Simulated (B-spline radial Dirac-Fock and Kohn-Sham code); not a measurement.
# What relativity does to the binding energies of Cm⁴¹⁺

System: the Cm⁴¹⁺ ion in the configuration [Kr] 4d10 4f9.

Both columns are ΔSCF binding energies of the configuration average from a radial finite-basis atomic code: non-relativistic Hartree-Fock with a point nucleus, and Dirac-Fock with a finite nucleus and the Coulomb interaction alone, averaged over the two j levels with weights 2j+1.

```tsv
shell	Hartree-Fock (eV)	Dirac-Fock (eV)	shift (eV)	shift (%)
1s	111969.8	130725.5	+18755.61	+16.75
2s	21036.6	26275.6	+5239.07	+24.90
2p	20407.8	22239.6	+1831.77	+8.98
3s	6570.9	7957.3	+1386.48	+21.10
3p	6263.9	6813.6	+549.69	+8.78
3d	5699.2	5693.5	-5.74	-0.10
4s	2744.1	3171.6	+427.50	+15.58
4p	2598.0	2773.4	+175.44	+6.75
4d	2329.0	2341.0	+11.99	+0.51
4f	1976.9	1950.4	-26.49	-1.34
```

Relativity binds 1s, 2s, 2p, 3s, 3p, 4s, 4p, 4d more strongly, among those listed most of all 2s in relative terms, and 3d, 4f more weakly, because the contracted s and p shells screen the nucleus better.

Values without a named source are computed, but for edge energies of neutral atoms, which are taken from tables.
